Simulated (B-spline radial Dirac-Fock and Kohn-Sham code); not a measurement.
# Photoelectron lines of Bk⁷⁺ at Ag Lα (2984.4 eV)

System: the Bk⁷⁺ ion in the configuration [Rn] 5f4.

These are calculated numbers from a radial finite-basis atomic code; the model is a relativistic central-field model (Hartree-Slater potential of the initial state, Latter tail, multipole expansion of the photon field, Dirac-Fock thresholds). The asymmetry parameter β is from the dipole term alone. Kinetic energies are from the vacuum level. Open shells are spread statistically over j, without multiplet splitting.

```csv
subshell,electrons,binding (eV),kinetic (eV),σ (kb),β
4s,2,1875.5,1108.9,11.9,1.54
4p1/2,2,1688.6,1295.8,13.2,1.35
4p3/2,4,1374.6,1609.8,44.3,1.33
4d3/2,4,1079.5,1904.9,58.1,1.14
4d5/2,6,1022.8,1961.6,?,?
4f5/2,6,632.5,2351.9,51.5,1.07
4f7/2,8,617.6,2366.8,64.2,1.06
5s,2,522.7,2461.7,3.98,1.64
5p1/2,2,444.8,2539.6,4.26,1.61
5p3/2,4,365.8,2618.6,12.1,1.52
5d3/2,4,247.4,2737.0,12.3,1.32
5d5/2,6,235.2,2749.2,17.2,1.41
5f5/2,1.71,110.1,2874.3,1.97,1.12
5f7/2,2.29,108.2,2876.2,2.45,1.10
6s,2,158.8,2825.6,1.01,1.66
6p1/2,2,130.2,2854.2,1.01,1.65
6p3/2,4,112.5,2871.9,2.73,1.55
```

**Question.** What are σ and β for 4d5/2?

**Answer.** σ = 82.3 kb, the largest of all subshells and 21 % of the total, and β = 1.30.
